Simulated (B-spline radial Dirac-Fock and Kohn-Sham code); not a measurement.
Elastic scattering of 228 eV electrons by neutral oganesson

Method: relativistic (Dirac) partial waves in the static field of the Dirac-Fock atom with Furness-McCarthy exchange, without polarisation or absorption potentials. Computed with an atomic code on a B-spline grid. Below a few hundred eV the neglected polarisation potential matters, most of all at small angles.

| θ (°) | dσ/dΩ (a₀²/sr) | Sherman function |
| --- | --- | --- |
| 5 | 163 | 0.005 |
| 10 | 93.8 | 0.015 |
| 15 | 42.8 | 0.034 |
| 20 | 16.7 | 0.067 |
| 25 | 5.62 | 0.109 |
| 30 | 1.89 | 0.056 |
| 35 | 1.15 | -0.232 |
| 40 | 1.19 | -0.379 |
| 45 | 1.12 | -0.414 |
| 50 | 0.814 | -0.432 |
| 55 | 0.483 | -0.402 |
| 60 | 0.270 | -0.174 |
| 65 | 0.180 | 0.284 |
| 70 | 0.139 | 0.635 |
| 75 | 0.0928 | 0.786 |
| 80 | 0.0534 | 0.470 |
| 85 | 0.0664 | -0.477 |
| 90 | 0.149 | -0.526 |
| 95 | 0.257 | -0.400 |
| 100 | 0.316 | -0.329 |
| 105 | 0.275 | -0.309 |
| 110 | 0.155 | -0.346 |
| 115 | 0.0412 | -0.449 |
| 120 | 0.0226 | 0.639 |
| 125 | 0.126 | 0.322 |
| 130 | 0.290 | 0.198 |
| 135 | 0.397 | 0.158 |
| 140 | 0.360 | 0.156 |
| 145 | 0.192 | 0.199 |
| 150 | 0.0269 | 0.471 |
| 155 | 0.0517 | -0.292 |
| 160 | 0.403 | -0.094 |
| 165 | 1.07 | -0.046 |
| 170 | 1.87 | -0.024 |
| 175 | 2.52 | -0.011 |

The total elastic cross section is 32.5 a₀², the first transport cross section 4.27 a₀² and the second, weighted with (3/2) sin²θ, 5.35 a₀². The mean deflection is ⟨1 − cos θ⟩ = 0.131, and 5.2 % of the collisions scatter beyond 90°.

On this grid of angles the cross section has minima near 35°, 80°, 120°, 150°, from interference among the few low partial waves with large phase shifts.

Phase shifts modulo π (rad) for κ = −1 to −5: 0.823, 1.050, 1.495, 1.542, 0.975.
